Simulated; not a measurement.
Q: Ionisation of the uranium ion U+, [Rn] 5f3 7s2, to [Rn] 5f4 as the strength of local exchange is varied. All-electron calculation, scalar-relativistic Kohn-Sham, Slater X-alpha exchange (alpha = 2/3 is LDA exchange), no correlation, spin-polarised, spherical densities, point nucleus; open shells are filled with parallel spins first (spin-orbit coupling, left out, can overturn this in heavy ions). Program: a radial shooting solver on a logarithmic mesh with Libxc functionals.

alpha  E(U+) (hartree)  exchange (hartree)  IE (eV)  -e of the level emptied (eV)  <r> of it (bohr)
0.59       -27903.3406           -395.7747   11.624                    8.521 (7s)             3.834
0.883      -28102.1757           -596.5766    9.210                   10.329 (7s)             3.613
0.949      -28147.1610           -642.1949    8.556                   10.764 (7s)             3.566
0.968      -28160.1247           -655.3538    8.361                   10.891 (7s)             3.552
1.003      -28184.0209           -679.6245    7.993                   11.127 (7s)             3.528
x          -27955.4560           -448.2735   11.073                    8.976 (7s)             3.774

Which alpha was used in the last row?

A: alpha = 0.667. NIST Atomic Spectra Database: 11.6 +/- 0.4 eV (measured). The Delta-SCF value meets it near alpha = 0.59. Open shells are spherical and high-spin; term and fine-structure splittings are not resolved. Spin-orbit splitting is averaged out at the scalar-relativistic level.

Cost: 12 timed runs behind this took 0.36 to 0.41 s of wall time each (median 0.37 s), on one thread (processor not recorded).
